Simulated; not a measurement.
Trial structure: HfF(OH)3, start shape: square pyramidal with the centre at the apex.

```xyz
8

Hf     0.2832     0.0929     1.0508
F      2.3854     0.0929     0.0705
O      0.2832     2.2767     0.0325
H      0.2832     2.2767    -0.9375
O     -1.9006     0.0929     0.0325
H     -1.9006     0.0929    -0.9375
O      0.2832    -2.0909     0.0325
H      0.2832    -2.8340     0.6560
```
Charge 0, spin multiplicity 1.

Where does a relaxation with PBE0/def2-TZVP with def2 ECPs, restricted as run take it?

After 28 energy evaluations the energy has fallen by 203.6 kcal/mol and the intended bonds are there, in a shape that is tetrahedral. The end point (C3): minimum.

Final distances Hf1–F2 1.924 Å, Hf1–O3 1.924 Å, Hf1–O5 1.924 Å, Hf1–O7 1.924 Å; angles at Hf1 108, 108, 108, 111, 111, 111°.

Spin–orbit coupling is left out, which matters for heavy atoms. Bonds are judged by distance (1.2 times the sum of covalent radii, 1.32 for bridging hydrogen, 1.5 where pieces are held stiffly; atoms across a flat four-ring of two O, N, S or halogen bridges, and doubly bridged s-block atoms, are not joined).
